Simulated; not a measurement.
Values are calculated unless marked as measured or tabulated.
All-electron atom: Mt in [Rn] 5f14 6d7 7s2 (a chosen configuration; the ground configuration is not known). Code: a radial shooting solver on a logarithmic mesh with Libxc functionals. Model: scalar-relativistic Kohn-Sham, Wu-Cohen GGA, spin-polarised, spherical densities, finite nucleus; open shells are filled with parallel spins first (spin-orbit coupling, left out, can overturn this in heavy ions); Fermi nuclear charge, rms radius 6.02 fm (estimated from 0.836 A^(1/3) + 0.57 fm).

X-ray form factor f0, the Fourier transform of the density (f0(0) = 109):

| sin(theta)/lambda (1/angstrom) | f0 (electrons) |
|---|---|
| 0.05 | 107.550 |
| 0.1 | 103.751 |
| 0.15 | 98.732 |
| 0.2 | 93.405 |
| 0.25 | 88.226 |
| 0.3 | 83.346 |
| 0.4 | 74.550 |
| 0.5 | 66.975 |
| 0.6 | 60.526 |
| 0.8 | 50.440 |
| 1 | 43.136 |
| 1.25 | 36.529 |
| 1.5 | 31.524 |
| 2 | 23.698 |

The run behind this took 5.7 s on one thread (processor not recorded).
